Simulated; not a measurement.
Np II, 92 electrons, occupied as [Rn] 5f4 6d1 7s1. Method: scalar-relativistic Kohn-Sham, BLYP, spin-unpolarised, spherical densities, point nucleus; computed with a radial shooting solver on a logarithmic mesh with Libxc functionals.

Normalised radial functions P(r) = r R(r), r in bohr:

```
   r/bohr * 7s (the largest magnitude, 0.611, reaches the edge; | marks zero)
 0.003076                             | *
 0.003609                             | *
 0.004235                             | *
  0.00497                             | *
 0.005786                             | *
  0.00679                             | *
 0.007968                             | *
 0.009351                             |*
  0.01097                             |*
  0.01288                             |*
  0.01499                             *
  0.01759                            *|
  0.02065                            *|
  0.02423                           * |
  0.02843                          *  |
   0.0331                          *  |
  0.03884                          *  |
  0.04558                           * |
  0.05349                            *|
  0.06277                             *
  0.07366                             | *
  0.08575                             |  *
   0.1006                             |   *
   0.1181                             |   *
   0.1386                             | *
   0.1626                             *
   0.1908                          *  |
   0.2222                       *     |
   0.2607                       *     |
    0.306                         *   |
   0.3591                             |*
   0.4214                             |     *
   0.4905                             |       *
   0.5756                             |       *
   0.6755                             |   *
   0.7927                          *  |
   0.9303                   *         |
    1.092                *            |
    1.271                 *           |
    1.491                      *      |
     1.75                             | *
    2.054                             |          *
     2.41                             |                   *
    2.828                             |                        *
    3.293                             |                          *
    3.864                             |                        *
    4.535                             |                   *
    5.321                             |              *
    6.245                             |        *
    7.328                             |    *
    8.531                             | *
    10.01                             |*
    11.75                             *
```

7s: eigenvalue -9.439 eV, 6 radial nodes at r = 0.0151, 0.0621, 0.159, 0.349, 0.741, 1.70 bohr, <r> = 3.70 bohr, 90 % of the charge inside 5.33 bohr.

Run time: the run behind this took 0.28 s of wall time on one thread (processor not recorded).
